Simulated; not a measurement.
Excited configurations of neutral radon: one electron is placed in a higher orbital outside [Hg] 6p5. The ground configuration is [Rn]. Method: non-relativistic Kohn-Sham, r2SCAN, spin-polarised, spherical densities, point nucleus; open shells are filled with parallel spins first (spin-orbit coupling, left out, can overturn this in heavy ions); meta-GGA in the generalised Kohn-Sham scheme; relativity is left out, which matters for an element this heavy; computed with a radial shooting solver on a logarithmic mesh with Libxc functionals. Excitation = E - E(ground); binding = E(ion) - E, where the ion is the core of charge +1; n* = 1/sqrt(2 binding) in atomic units, and the quantum defect is n - n*.

outer orbital  excitation (eV)  binding (eV)     n*  eigenvalue (eV)  <r> (bohr)
6d                       9.707         2.199  2.487           -0.623       6.307
7s                       8.494         3.412  1.997           -2.104       6.319
7p                       9.619         2.288  2.439           -1.333       8.399
7d                      10.668         1.238  3.315           -0.649       14.44

The Delta-SCF ionisation energy is 11.906 eV (NIST Atomic Spectra Database: 10.749 eV, measured). Self-interaction in the functional shifts the binding energies and quantum defects, so they are the method's values and not measured ones. Relativity is left out here, which matters for elements this heavy. Open shells are spherical and high-spin; term and fine-structure splittings are not resolved.

Time and hardware: 6 timed runs behind this took 0.14 to 0.33 s of wall time each (median 0.18 s), on one thread (processor not recorded).
